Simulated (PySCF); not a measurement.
Rh(CO)4, C4O4Rh (doublet state).
Bonds: Rh1–C2, Rh1–C4, Rh1–C6, Rh1–C8, C2–O3, C4–O5, C6–O7, C8–O9.

Method: PySCF 2.14.0, PBE0-D3(BJ)/def2-SVP geometry optimisation, gas phase, def2 core potentials past Kr.

Q: Give the optimised bond lengths and angles.

A: 
| bond | length (pm) |
| --- | --- |
| Rh1–C2 and 3 like bonds | 192.2 |
| C2–O3 and 3 like bonds | 114.2 |

Bonds in one row agree within 1 pm and their mean is given. A selection of angles:
| angle | degrees |
| --- | --- |
| C2–Rh1–C4 | 90.0 |
| C2–Rh1–C8 | 179.8 |
| Rh1–C2–O3 | 179.8 |

Rh1 (rhodium bonded to 4 C) is square planar (angles from 90.0° to 179.8°). The 9 heavy atoms lie in one plane (0.004 Å rms). All 4 C–O bonds measure 1.142 Å. All 4 C–Rh bonds measure 1.922 Å.

Point group: D4h (every atom within 0.08 Å of its image). No frequency check. ⟨S²⟩ = 0.759 (exact for a doublet: 0.75).

Hardware: x86-64 server, one thread, shared host. Cost: 1.7 min of wall time. That covers the optimisation of the geometry.

Neither the SCF state along the optimisation nor the shape of the open-shell metal species was proved the lowest: other solutions of the same spin, or a structure of lower symmetry, can lie below.
